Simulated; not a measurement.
Results of a calculation; reference values are marked as such.
Th, 90 electrons, occupied as [Rn] 6d1 7s2 7p1 (not the ground configuration).

Level of theory: scalar-relativistic Kohn-Sham, LDA (Slater exchange, Perdew-Wang correlation), spin-polarised, spherical densities, point nucleus; open shells are filled with parallel spins first (spin-orbit coupling, left out, can overturn this in heavy ions) (a radial shooting solver on a logarithmic mesh with Libxc functionals).

Energy parts (eV):
part                       energy
total                  -719310.71
kinetic                 839219.88
electron-nucleus      -1815003.56
Hartree                 268448.40
exchange-correlation    -11975.43

Orbitals (lengths in bohr, moments of r in powers of bohr):
| orbital | occ. | eigenvalue (eV) | <r^2> | <r^4> |
|---|---|---|---|---|
| 1s up | 1 | -109983.9 | 0.0002782 | 2.197e-07 |
| 1s down | 1 | -109983.9 | 0.0002782 | 2.197e-07 |
| 2s up | 1 | -20398.03 | 0.004171 | 0.00003043 |
| 2s down | 1 | -20398.02 | 0.004171 | 0.00003043 |
| 2p up | 3 | -17068.67 | 0.003691 | 0.00002717 |
| 2p down | 3 | -17068.65 | 0.003691 | 0.00002717 |
| 3s up | 1 | -5113.970 | 0.02673 | 0.001077 |
| 3s down | 1 | -5113.959 | 0.02673 | 0.001077 |
| 3p up | 3 | -4185.001 | 0.02845 | 0.001266 |
| 3p down | 3 | -4184.990 | 0.02845 | 0.001266 |
| 3d up | 5 | -3352.781 | 0.02365 | 0.0009749 |
| 3d down | 5 | -3352.767 | 0.02365 | 0.0009749 |
| 4s up | 1 | -1286.821 | 0.1242 | 0.02210 |
| 4s down | 1 | -1286.804 | 0.1242 | 0.02210 |
| 4p up | 3 | -983.1867 | 0.1445 | 0.03048 |
| 4p down | 3 | -983.1689 | 0.1445 | 0.03048 |
| 4d up | 5 | -668.9446 | 0.1583 | 0.03871 |
| 4d down | 5 | -668.9243 | 0.1583 | 0.03871 |
| 4f up | 7 | -332.2579 | 0.1610 | 0.04687 |
| 4f down | 7 | -332.2365 | 0.1610 | 0.04687 |
| 5s up | 1 | -285.8998 | 0.5425 | 0.4136 |
| 5s down | 1 | -285.8477 | 0.5425 | 0.4136 |
| 5p up | 3 | -193.0821 | 0.6911 | 0.6841 |
| 5p down | 3 | -193.0296 | 0.6911 | 0.6838 |
| 5d up | 5 | -93.5067 | 0.9806 | 1.459 |
| 5d down | 5 | -93.4443 | 0.9798 | 1.455 |
| 6s up | 1 | -48.7212 | 2.610 | 9.718 |
| 6s down | 1 | -48.4861 | 2.598 | 9.621 |
| 6p up | 3 | -25.9479 | 3.909 | 22.60 |
| 6p down | 3 | -25.5775 | 3.878 | 22.23 |
| 7s up | 1 | -6.0152 | 16.69 | 415.8 |
| 7s down | 1 | -5.4149 | 16.99 | 436.8 |
| 6d up | 1 | -5.1159 | 10.12 | 177.9 |
| 6d down | 0 | -4.5416 | 10.13 | 181.4 |
| 7p up | 1 | -2.3038 | 32.37 | 1627 |
| 7p down | 0 | -1.8308 | 35.26 | 1996 |

The highest occupied level is 7p up at -2.304 eV. The configuration is held as typed, so some empty levels lie below it. Spin moment in Bohr magnetons: 2. Summed over all electrons, <r^2> = 125.2 bohr^2, which gives a Langevin (diamagnetic) susceptibility term of -99.2 x 10^-6 cm^3/mol. The density falls to 0.001 e/bohr^3 at r = 5.71 bohr.

Cost: the calculation behind this took 0.33 s of wall time on one thread (processor not recorded).
